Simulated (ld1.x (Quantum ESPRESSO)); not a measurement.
# Building the PAW potential for Am (Wu–Cohen, scalar-relativistic).

- Element: americium
- Generator: ld1.x (Quantum ESPRESSO) 7.5
- Type: PAW
- Functional: Wu–Cohen
- Relativity: scalar-relativistic
- Frozen core: [Xe] 4f14 5d10 5f7
- Valence charge: 10
- Reference configuration: 6s2 6p6 6d0 7s1 7p0 (charge +1)
- Partial waves: 6s (bound): rcut 2.20, rcutus 2.75 bohr; 7s (bound): rcut 2.20, rcutus 2.75 bohr; 6p (bound): rcut 2.45, rcutus 3.10 bohr; 7p (bound, empty): rcut 2.45, rcutus 3.10 bohr; 6d (bound, empty): rcut 2.30, rcutus 3.20 bohr; 6d channel at 2.95 Ry: rcut 2.30, rcutus 3.20 bohr
- Local potential: all-electron potential smoothed inside 2.35 bohr (lloc = -1)
- Core correction: a·sin(br)/r model core inside 3.24 bohr
- Augmentation charge: PSQ, inside the norm-conserving radii

What the tests gave:

- Configuration tests: test run stopped at test 1 of 7 (negative rho)
- Lowest eigenvalue of the overlap operator: -0.24 (p channel); it is negative, so in a basis up to 400 Ry S is not positive definite and the file is unfit for use
- Density cutoff estimated by the generator: 100 Ry

The ghost test of this file was not conclusive. Its overlap operator is not positive definite in a basis up to 400 Ry (lowest eigenvalue p -0.24), so the file is unfit for use: the generalised eigenproblem breaks down once the basis is large enough, and its test numbers describe a broken file.

Generation and tests took about 1.5 s on one core of a shared server CPU.
